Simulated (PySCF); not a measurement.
C5H5Tl, triplet, at the geometry of the source list (a higher spin typed on purpose: for a closed-shell molecule this is an excited state) (core potentials on Tl). Base run: PySCF with DF-B3LYP/def2-SVP.

PySCF was given this input:
```python
from pyscf import gto, scf, dft

mol = gto.M(
    atom='''
Tl    1.53740000    0.15470000   -1.58260000
C     0.38200000   -1.04520000    0.47540000
C    -0.63260000   -0.90450000   -0.49570000
C    -0.91450000    0.47210000   -0.63620000
C    -0.07470000    1.18170000    0.24900000
C     0.72630000    0.24360000    0.93660000
H     0.71050000   -1.97410000    0.90830000
H    -1.20550000   -1.70820000   -0.92630000
H    -1.73780000    0.88990000   -1.18940000
H    -0.15210000    2.22960000    0.48190000
H     1.36110000    0.46030000    1.77900000
''',
    basis='def2-svp',
    ecp={'Tl': 'def2-svp'},
    spin=2,
    verbose=4,
)

mf = dft.UKS(mol)
mf.xc = 'b3lyp'
mf = mf.density_fit(auxbasis='def2-universal-jkfit')
mf.kernel()
mf.analyze()
```

Variants of this job, named by their change:

```tsv
change	ΔE vs base (µEh)	outcome
base	0.0	converged
init_guess = 1e	-	not converged
diis_space = 20	0.0	converged
init_guess = sap	-	not converged
level_shift = 0.3 (with mf.max_cycle = 100)	-	not converged
diis = off; damp = 0.3 (with mf.diis_start_cycle = 200; with mf.max_cycle = 150)	-	not converged
solver = newton	0.0	converged
diis = off; damp = 0.6 (with mf.diis_start_cycle = 200; with mf.max_cycle = 150)	-6189	another SCF solution
level_shift = 0.1 (with mf.max_cycle = 100)	-	not converged
DIIS = ADIIS	-	not converged
conv_tol_grad = 1e-7	-	not converged
diis_space = 4	-	not converged
conv_tol = 1e-12	-	not converged
```

A guess, shift, damping, solver or small numerical setting can't move a converged solution much, so rows marked as another SCF solution ended in a different state.

Open shells are given as the SCF converged; they aren't shown to be the lowest states, and a large step between rows can be another state.
